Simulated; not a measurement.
A set of 12 reactions (substitution), with CCSD(T)/CBS values in kJ/mol:

| reaction | ΔE |
| --- | --- |
| `C=CCCCCCCCC` + `CBO` → `CBOCC` + `C=CCCCCCC` | 25.7 |
| `[CH3][SnH2][CH2]F` + `N/C=C/C=O` → `CN/C=C/C=O` + `F[CH2][SnH3]` | 60.0 |
| `C=C=[CH][GeH3]` + CH₃OH → `C=C=COC` + GeH₄ | 62.6 |
| `CBC(C)=S` + `[NH2][In]([F])[F]` → `C[NH][In]([F])[F]` + `CBC=S` | 77.4 |
| `FC(F)CC(F)F` + `CC(O)F` → `CC(F)OC(F)F` + `CC(F)F` | 0.4 |
| `CSC1(F)CO1` + `CC(=N)[SiH3]` → `C/N=C(\C)[SiH3]` + `FC1(S)CO1` | 30.6 |
| `C=C(C)[C](=N)[AlH2]` + `[SiH3]S` → `C=C(C)S[SiH3]` + `N=[CH][AlH2]` | 28.4 |
| `N=CCCl` + H₂Te → `ClC[TeH]` + `C=N` | 27.5 |
| `C=C=C(C)Cl` + HI → `C=C=C(C)I` + HCl | -24.7 |
| `O=C[CH2][GeH3]` + `C1N[SiH2]O1` → `O=CN1CO[SiH2]1` + `[CH3][GeH3]` | -57.5 |
| `C=[CH][AlH][SiH2]Cl` + `NCF` → `C=CNCF` + `[AlH2][SiH2]Cl` | 55.5 |
| `C=C=C(C)OC` + H₂S → `C=C=C(C)S` + CH₃OH | -30.1 |

Program: an electronic-structure code. Geometries: PBE0-D4/def2-TZVP. ΔE: electronic, gas phase. CCSD(T)/CBS is the MP2 limit (def2-TZVPP, def2-QZVPP) plus CCSD(T) − MP2 in def2-TZVPP, frozen cores. This one scheme is used for every species. Double bonds are as drawn, so ΔE can hold a change between cis and trans. DFT in def2-TZVPP. B3LYP here is the variant with VWN-RPA as its local correlation; programs differ in this. def2 core potentials past Kr. For Ge, I, In, Sn, Te outer-core shells are correlated without core-valence functions, which leaves a few kJ/mol of doubt a bond. Scalar relativity is left out up to krypton. Each species was taken in one conformer, which may not be the lowest. Close contacts that the SMILES don't draw, and that count in the energies: S···B 2.24 Å in `CBC(C)=S`.

Problem. Give the mean, mean absolute and largest difference (level minus CCSD(T)/CBS, kJ/mol) for: PBE-D4, B3LYP-D4, ωB97X-V, ωB97M-V, B2PLYP, PBE, B3LYP, MP2/def2-TZVPP, SCS-MP2/def2-TZVPP, CCSD(T)/def2-TZVPP, HF/def2-QZVPP, SCS-MP2/def2-QZVPP, HF/CBS(def2), CCSD/CBS(def2). (Estimate.)

Solution. Computed: 
```tsv
level	mean	mean absolute	largest
PBE-D4	-2.3	6.8	-13.9
B3LYP-D4	-3.2	5.9	-10.9
ωB97X-V	-1.5	6.5	10.6
ωB97M-V	0.1	4.9	9.3
B2PLYP	-2.5	4.9	-13.0
PBE	-2.8	7.8	-13.7
B3LYP	-3.9	7.8	-22.5
MP2/def2-TZVPP	0.0	3.0	6.2
SCS-MP2/def2-TZVPP	-1.7	1.9	-4.6
CCSD(T)/def2-TZVPP	-0.5	3.1	6.2
HF/def2-QZVPP	-4.2	9.5	-29.1
SCS-MP2/def2-QZVPP	-1.5	1.8	-3.7
HF/CBS(def2)	-4.3	9.5	-29.1
CCSD/CBS(def2)	0.1	1.2	-2.8
```

The largest T1 diagnostic in the set is 0.019, for `CBC=S` (customary mark 0.02).

CCSD(T)/CBS is a level of theory with its own doubt, and the functionals carry their triple-zeta basis error, so these figures describe this set and don't rank the functionals.

Wall-clock times of runs on species here (2 to 30 atoms): PBE-D4/def2-TZVPP single point (47 runs), 0.2 to 11 s each on 2 to 4 threads, plus one NVIDIA H100 GPU for 3 of the runs; B97M-V/def2-TZVPP single point (32 runs), 0.55 to 19 s each on 2 to 4 threads, plus one NVIDIA H100 GPU for one of the runs; MP2/def2-QZVPP single point (40 runs), 4.2 to 53 s each on 2 to 4 threads, plus one NVIDIA H100 GPU for 3 of the runs; CCSD(T)/def2-TZVPP single point (47 runs), 0.25 s to 9.2 min each on 2 to 4 threads, plus one NVIDIA H100 GPU for 3 of the runs. They ran on various AMD EPYC, Arm Neoverse and Intel Xeon processors (where recorded). Some hosts and some GPUs were shared, and the program was a development build.
